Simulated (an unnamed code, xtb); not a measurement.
**Isomers of C3H12OSi2 in order of energy**

3 gas-phase structures of C3H12OSi2, from a drawn sample of its isomers (lower ones may exist). Each was relaxed with GFN2-xTB; where two conformers were screened, the lower at r2SCAN-D4/def2-SVP is listed:

A. `CC(C)[SiH2]O[SiH3]`, a singlet
B. `CC[Si@H](C)O[SiH3]`, a singlet
C. `CC[SiH2]O[SiH2]C`, a singlet

Problem. Make a reasoned guess at their ranking by r2SCAN-D4/def2-SVP single-point energy.

Solution. Calculated order at r2SCAN-D4/def2-SVP: C (0.0), B (0.3), A (12.3) kcal/mol. Less than 1 kcal/mol parts C and B, so the order within that pair means little.

Energies above the lowest of each column, in kcal/mol; the last columns are at B3LYP-D3(BJ)/def2-SVP geometries:

| structure | GFN2-xTB | HF/STO-3G | r2SCAN-D4/def2-SVP | B3LYP-D3(BJ)/def2-SVP | CCSD(T)/def2-SVP + ΔMP2/def2-TZVPP |
| --- | --- | --- | --- | --- | --- |
| C | 6.3 | 0.0 | 0.0 | 0.0 | 0.2 |
| B | 6.3 | 0.2 | 0.3 | 0.0 | 0.0 |
| A | 0.0 | 13.6 | 12.3 | 10.7 | 11.7 |

CCSD(T)/def2-SVP + ΔMP2/def2-TZVPP puts B lowest, with C within 1 kcal/mol; GFN2-xTB picks A. CCSD(T)/def2-SVP + ΔMP2/def2-TZVPP orders those it was run on as B (0.0), C (0.2), A (11.7) kcal/mol. Less than 1 kcal/mol parts B and C, so the order within that pair means little. Flexible structures stand in one conformer each, not always the lowest. ΔMP2 is the change of the MP2 energy from the smaller to the larger basis.

Programs: unnamed code, xtb 6.7.1.

Wall-clock times with 18 atoms in the input: unnamed code (15 runs), 0.2 s to 1.8 min each. They ran on 4 threads of Arm Neoverse V1. The hosts were shared, so the times are rough. The unnamed code was a development build.
